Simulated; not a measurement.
Input:

Input:
```yaml
crystal:
  periodic: [false, false, false]
  atoms:
    - {symbol: Te, position_ang: [-0.00000000, -0.00000000, -0.03157231]}
    - {symbol: H, position_ang: [0.00000000, 0.00000000, 1.64175989]}
basis:
  gaussian:
    orbitals: def2-TZVPD
hamiltonian:
  xc: {name: LC-wPBE}
total_charge: 1
output: {forces: true}
```

Question: What final total energy does it print?

Answer: -268.24652 Eh (LC-wPBE/def2-TZVPD). The input sets no spin, so this is the restricted closed-shell singlet of TeH⁺, with one of the two valence π orbitals doubly filled and the other empty. It is not the ground state, which is a triplet with one electron in each of them. The basis has 68 functions.
